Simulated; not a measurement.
Si I, 14 electrons, occupied as [Ne] 3s2 3p2.

Method: scalar-relativistic Kohn-Sham, BLYP, spin-unpolarised, spherical densities, point nucleus; computed with a radial shooting solver on a logarithmic mesh with Libxc functionals.

Energy parts (hartree):
total: -289.99957
kinetic: 290.74240
electron-nucleus: -692.14015
Hartree: 132.21247
exchange-correlation: -20.81428

Orbitals (lengths in bohr, moments of r in powers of bohr; <r^-3> diverges for s and p1/2; r(max) is where P^2 peaks):
| orbital | occ. | eigenvalue (hartree) | r(max) | <r^2> | <r^-3> |
|---|---|---|---|---|---|
| 1s | 2 | -65.67845 | 0.07260 | 0.01668 | - |
| 2s | 2 | -5.11910 | 0.4544 | 0.3867 | - |
| 2p | 6 | -3.51178 | 0.3871 | 0.3656 | 48.42 |
| 3s | 2 | -0.39263 | 1.772 | 5.420 | - |
| 3p | 2 | -0.14435 | 2.140 | 9.601 | 2.436 |

The highest occupied level is 3p at -3.928 eV. Summed over all electrons, <r^2> = 33.04 bohr^2, which gives a Langevin (diamagnetic) susceptibility term of -26.2 x 10^-6 cm^3/mol. The density falls to 0.001 e/bohr^3 at r = 4.46 bohr.

Cost: the calculation behind this took 0.06 s on one thread (processor not recorded).
